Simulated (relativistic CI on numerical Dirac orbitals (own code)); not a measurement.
**Energy levels of Es⁸⁰⁺**

Computed by Dirac-Coulomb-Breit CI, KLI orbitals optimised for each configuration, QED by a radiative potential, unscaled Slater integrals (own radial code, finite nucleus).

Configurations in the expansion (outside the closed core [Ne]): 3s2.3p6.3d, 3s2.3p5.3d2, 3s.3p6.3d2, 3s2.3p6.4s, 3s2.3p6.4p, 3s2.3p6.4d, 3s2.3p5.3d.4s, 3s2.3p6.4f, 3s2.3p5.3d.4p, 3p6.3d3, 3p5.3d4, 3p5.3d3.4s. Double excitations out of closed p, d and f shells are left out; levels of such configurations are missing from the list, as are those of other unlisted configurations, and high levels can miss mixing partners. These lack a partner that the ground configuration has and come out too high: 3s2.3p5.3d.4p.

The lowest level is 3s2.3p6.3d 2D_3/2, with 100 % of that term; Hund's rules for 3s2.3p6.3d give 2D with J = 3/2, in agreement.

```tsv
No.	Configuration	Term	J	E (Ry)	%	Lifetime (s)
1	3s2.3p6.3d	2D	3/2	0.0000	100	
2	3s2.3p6.3d	2D	5/2	21.9228	100	6.84e-09
3	3p5.3d2(3F)	4D°	3/2	27.4606	33	1.42e-10
4	3p5.3d2(3F)	4D°	1/2	27.9869	75	2.10e-11
5	3p5.3d2(3F)	4F°	5/2	28.2082	31	4.17e-11
6	3p5.3d2(3F)	2G°	7/2	28.3003	36	8.08e-06
7	3p5.3d2(1S)	2P°	3/2	31.0856	37	8.97e-11
8	3p5.3d2(3F)	4D°	5/2	48.6788	48	1.38e-09
9	3p5.3d2(3F)	4G°	9/2	49.0128	69	4.91e-09
10	3p5.3d2(3F)	4F°	7/2	49.4783	49	3.98e-11
11	3p5.3d2(3F)	4D°	3/2	49.9886	49	1.15e-11
12	3p5.3d2(1G)	2H°	11/2	50.1198	76	1.42e-05
13	3p5.3d2(3P)	4P°	5/2	50.1220	40	3.33e-11
14	3p5.3d2(3F)	2G°	7/2	50.3526	42	2.02e-10
15	3p5.3d2(3P)	2S°	1/2	51.1834	36	2.49e-10
16	3p5.3d2(1G)	2F°	7/2	51.5992	35	8.69e-11
17	3p5.3d2(3P)	4D°	5/2	51.8086	50	7.84e-11
18	3p5.3d2(1G)	2G°	9/2	52.0635	65	2.05e-07
19	3p5.3d2(3P)	4S°	3/2	52.2619	38	8.27e-11
20	3p5.3d2(3F)	2D°	3/2	54.2367	48	2.47e-13
21	3p5.3d2(1G)	2F°	5/2	54.7913	81	2.16e-13
22	3p5.3d2(3P)	2P°	1/2	55.3975	74	2.02e-13
23	3p5.3d2(3F)	4G°	11/2	70.8018	76	3.67e-09
24	3p5.3d2(1D)	2D°	5/2	71.7904	53	1.22e-10
25	3p5.3d2(3F)	4F°	9/2	71.9725	52	3.43e-09
26	3p5.3d2(1D)	2F°	7/2	72.4140	51	2.05e-12
27	3p5.3d2(1D)	2P°	1/2	73.2486	60	2.33e-10
28	3p5.3d2(3F)	2F°	7/2	74.7289	47	6.60e-13
29	3p5.3d2(1S)	2P°	3/2	75.7939	51	6.12e-12
30	3p5.3d2(3F)	2D°	5/2	76.8828	58	1.84e-13
```

Energies count from the lowest computed level; ° marks odd parity; lifetimes are radiative, by E1, M1, E2, M2, E3 decay to levels of this space only. Percentages are summed over parent terms; the parents shown are those of the largest component, closed shells are left out there.

The mean weight of the leading LS term, summed over parents, in these 30 levels is 55 %, and that of the leading jj configuration (from the same eigenvectors) 100 %, so jj coupling describes them better and the LS labels are nominal.

At this charge energies of transitions that change n are usually good to better than 1 %, and those within a shell (Δn = 0) to a few per cent.

LS names give the leading component of a level, which can be under half, so a name can repeat, a term be missing and a line seem to break the LS rules.

Timing: the calculation behind this took 0.64 s of wall time on one thread of Intel Xeon Platinum 8375C (Ice Lake). The host was shared with other jobs.
